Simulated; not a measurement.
Input:

Input:
```yaml
crystal:
  periodic: [false, false, false]
  atoms:
    - {symbol: S, position_ang: [-0.00000000, -0.00000000, -0.95276010]}
    - {symbol: S, position_ang: [0.00000000, 0.00000000, 0.95276010]}
basis:
  gaussian:
    orbitals: cc-pVTZ-DK
magnetization: {spin_polarized: false}
correlation: {method: ccsd_t, electrons: outside_noble_gas}
```

Q: Which total energy does the run end on?

A: -797.58880 Eh (X2C-CCSD(T)/cc-pVTZ-DK). The basis has 68 functions.

This is an excited singlet: at this geometry the triplet lies 0.73 eV lower at CCSD(T)/CBS(aug-cc-pV(T+d)Z,aug-cc-pV(Q+d)Z).
